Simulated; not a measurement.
Results of a calculation; reference values are marked as such.
Question: Am LXXIV, 22 electrons, occupied as [Ar] 3d4. Level of theory: scalar-relativistic Kohn-Sham, PBEsol, spin-polarised, spherical densities, finite nucleus; open shells are filled with parallel spins first (spin-orbit coupling, left out, can overturn this in heavy ions); Fermi nuclear charge, rms radius 5.9048 fm (a radial shooting solver on a logarithmic mesh with Libxc functionals). Some entries of the table are withheld. Estimate them.

orbital,occ.,eigenvalue (eV),<1/r> (bohr^-1)
1s up,1,-131222.6,129.9
1s down,1,-131222.1,129.9
2s up,1,-29467.54,30.81
2s down,1,-29441.43,30.84
2p up,3,-25252.01,25.29
2p down,3,-25229.19,25.31
3s up,1,-11228.93,11.87
3s down,1,-11195.55,11.84
3p up,3,-10033.78,10.33
3p down,3,-10001.57,10.30
3d up,4,-9177.175,9.547
3d down,0,-9136.583,9.533
4s up,0,-5787.637,6.042
4s down,0,-5775.408,6.029
4p up,0,(1),5.444
4p down,0,(2),5.433

Answer: 
(1) 4p up eigenvalue (eV): -5318.947
(2) 4p down eigenvalue (eV): -5307.361

Timing: the run behind this took 0.13 s on one thread (processor not recorded).
